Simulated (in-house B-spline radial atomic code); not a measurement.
Configurations of neutral radon, with energies counted from [Xe] 4f14 5d10 6s2 6p6. All numbers are computed (Dirac-Hartree-Fock, average of configuration; Fermi nucleus of rms radius 5.6915 fm) with an all-electron radial atomic-structure program (B-spline basis), not measured. Energies include first-order Breit, QED and recoil terms.

Occupations are held fixed; configurations that lie above the ionisation limit could autoionise.

| configuration | E - E(ref) (eV) | highest orbital | its <r> (bohr) |
| --- | --- | --- | --- |
| [Xe] 4f14 5d10 6s2 6p5 7f1 | 10.76 | 7f5/2 | 47.88 |
| [Xe] 4f14 5d10 6s2 6p5 7g1 | 10.861 | 7g7/2 | 63.5 |
| [Xe] 4f14 5d10 6s1 6p6 9p1 | 27.34 | 9p3/2 | 30.54 |
| [Xe] 4f14 5d9 6s2 6p6 7p1 | 50.595 | 7p3/2 | 8.821 |
| [Xe] 4f14 5d9 6s2 6p6 10s1 | 52.279 | 10s1/2 | 37.89 |
| [Kr] 4d10 4f14 5s2 5p5 5d10 6s2 6p6 7g1 | 146.37 | 7g7/2 | 63.5 |
| [Xe] 4f13 5d10 6s2 6p6 9p1 | 231.81 | 9p3/2 | 30.24 |
| [Xe] 4f13 5d10 6s2 6p6 9d1 | 232.07 | 9d3/2 | 46.13 |
| [Kr] 4d9 4f14 5s2 5p6 5d10 5g1 6s2 6p6 | 553.3 | 5g7/2 | 27.5 |

(1) Order these further configurations by energy, lowest first.
A. [Kr] 4d9 4f14 5s2 5p6 5d10 6s2 6p6 7p1
B. [Xe] 4f14 5d10 6s1 6p6 10d1
C. [Kr] 4d10 4f14 5s2 5p5 5d10 6s2 6p6 10s1
D. [Xe] 4f14 5d10 5g1 6s2 6p5
E. [Kr] 4d9 4f14 5s2 5p6 5d10 6s2 6p6 6f1

(2) How far above the reference does [Kr] 4d10 4f14 5s2 5p5 5d10 6s2 6p6 9s1 lie?

(3) How far above the reference does [Kr] 4d10 4f14 5s2 5p5 5d10 6s2 6p6 8f1 lie?

(4) How far above the reference does [Kr] 4d10 4f14 5s2 5p5 5d10 6s2 6p6 10d1 lie?

Answers

(1) D (10.594 eV), B (27.7 eV), C (146.1 eV), A (551.61 eV), E (553.3 eV).

(2) 145.8 eV; its least bound orbital is 9s1/2 with <r> = 24.27 bohr.

(3) 146.37 eV; its least bound orbital is 8f5/2 with <r> = 67.35 bohr.

(4) 146.35 eV; its least bound orbital is 10d5/2 with <r> = 64.9 bohr.

Time and hardware: 19 timed runs behind this took 1.7 to 9.6 s of wall time each (median 6.7 s), on one thread (processor not recorded).
